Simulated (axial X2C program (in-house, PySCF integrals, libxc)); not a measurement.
## FrB⁺: from Re and ωe to a spectrum

A bond curve at the CCSD(T) level, two-component, was computed with an in-house all-electron X2C program for linear molecules (integrals from PySCF) (basis Fr dyall-cv3z [16s18p12d6f1g], B dyall-v3z [7s6p2d1f] (cores contracted in-house)) for the state Ω = 1/2 (⟨Sz⟩ = 0.49, ⟨Lz⟩ = 0.01 at HF). Its fit gives Re = 3.8538 Å, ωe = 108.4 cm⁻¹, ωexe = 1.84 cm⁻¹ and αe = 2.067e-03 cm⁻¹; the masses are 223.0197 and 11.0093 u. Two-component means X2C with spin–orbit coupling and atomic mean-field Coulomb and Gaunt terms.

Correlated methods: 11 electrons correlated (number of frozen shells: Fr 5 s, 4 p, 3 d, 1 f; B 1 s), 275 virtual spin orbitals or spinors in MP2, 90 natural virtuals in coupled cluster.

Question: Find the reduced mass, Be and the force constant.

Answer: From the CCSD(T) values: μ = 10.4914 u. Be = 16.8576/(μ Re²) = 0.1082 cm⁻¹. k = 5.8918×10⁻⁷ μ ωe² = 0.0726 mdyn/Å.

Question: A Morse curve ties αe to the other constants (Pekeris). How well does that hold?

Answer: αe(Morse) = 6Be²/ωe × (√(ωexe/Be) − 1) = 2.024e-03 cm⁻¹; the CCSD(T) curve gives 2.067e-03 cm⁻¹, a ratio of 0.98.

Question: Estimate De from a Morse curve and compare with the computed well depth of 0.254 eV to Fr+ + B.

Answer: De(Morse) = ωe²/(4ωexe) = 0.198 eV against 0.254 eV computed, a ratio of 0.78. The extrapolation falls short: long-range attraction (ionic or ion–induced dipole) or a change of character along the curve can cause this.

Question: Estimate the centrifugal constant by the Kratzer relation.

Answer: D = 4Be³/ωe² = 4.31e-07 cm⁻¹.

Question: Where do the fundamental and the first overtone lie?

Answer: ν(1←0) = ωe − 2ωexe = 104.7 cm⁻¹; ν(2←0) = 2ωe − 6ωexe = 205.8 cm⁻¹.

The state is one determinant whose occupation by symmetry is held fixed; it was picked as the lowest of a PBE0 search that is not exhaustive. Dissociation energies refer to the lowest single-determinant-based atoms at the same level and basis. Coupled cluster ran in a truncated set of natural virtual spinors; the MP2 energy of the rest was added. (T) has no such correction and the atoms are truncated less, which lowers De at CCSD(T) by a hundredth of an eV or more. In 2c an atomic determinant is not the ground J level, so De misses part of the atomic spin–orbit lowering. This holds for CCSD(T). Other states lie close and PBE0, whose exact exchange favours high spin, may order them wrongly; the determinant shown need not be the ground state. The nearest other 2c determinant of the search, Ω = 3/2, lies 0.34 eV up at the distance of the search. The bond is weak, and without diffuse functions and with truncated virtuals even CCSD(T) can be tens of per cent off in De.

Cost: the calculation behind this (2 atoms in its input) needed 1.9 min (wall time) on one thread (processor not recorded).
